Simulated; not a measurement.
`FC=C=S` and `FC(=C=S)[O][GeH3]` differ in one atom or group.

PBE0-D4/def2-TZVP geometries, multiplicity 1. Each molecule was computed in one conformer, which needn't be the lowest.

Scalar relativity is left out up to krypton.

```tsv
property	`FC=C=S`
LUMO energy (PBE0/def2-TZVPP) / eV	-2.99
HOMO energy (B3LYP/def2-TZVPP) / eV	-6.37
HOMO energy (PBE/def2-TZVPP) / eV	-5.42
size of the dipole moment (B3LYP/def2-TZVPP) / D	1.19
LUMO energy (ωB97M-V/def2-TZVPP) / eV	-0.75
LUMO energy (B3LYP/def2-TZVPP) / eV	-3.18
```

Question: Give the same properties after the change, and the shifts. (An estimate is asked.)

Answer: The calculation gave: 
```tsv
property	`FC(=C=S)[O][GeH3]`	shift
LUMO energy (PBE0/def2-TZVPP) / eV	-2.65	0.34
HOMO energy (B3LYP/def2-TZVPP) / eV	-5.68	0.69
HOMO energy (PBE/def2-TZVPP) / eV	-4.76	0.66
size of the dipole moment (B3LYP/def2-TZVPP) / D	2.81	1.62
LUMO energy (ωB97M-V/def2-TZVPP) / eV	-0.41	0.34
LUMO energy (B3LYP/def2-TZVPP) / eV	-2.84	0.34
```

With PBE0 the HOMO rises by 0.70 eV and the LUMO rises by 0.34 eV, so the gap narrows by about 0.36 eV. PBE moves the HOMO by 0.66 eV and ωB97M-V by 0.72 eV. The zero-point energy changes by 48.3 kJ/mol with +12 modes. Dipoles are sizes alone; their direction can turn.

B3LYP here is the variant with VWN-RPA as its local correlation; programs differ in this.

Wall-clock times of runs on species here (5 to 9 atoms): PBE0-D4/def2-TZVPP single point (2 runs), 1.3 to 3.7 s each; B97M-V/def2-TZVPP single point (2 runs), 3.4 to 9 s each; PBE0-D4/def2-TZVP vibrational analysis (2 runs), 34 s to 3.2 min each; PBE0-D4/def2-TZVP relaxation (2 runs), 16 s to 5.3 min each. They ran on 2 to 4 threads of AMD EPYC 7B13 or Arm Neoverse V2. The hosts were shared, and the program was a development build.
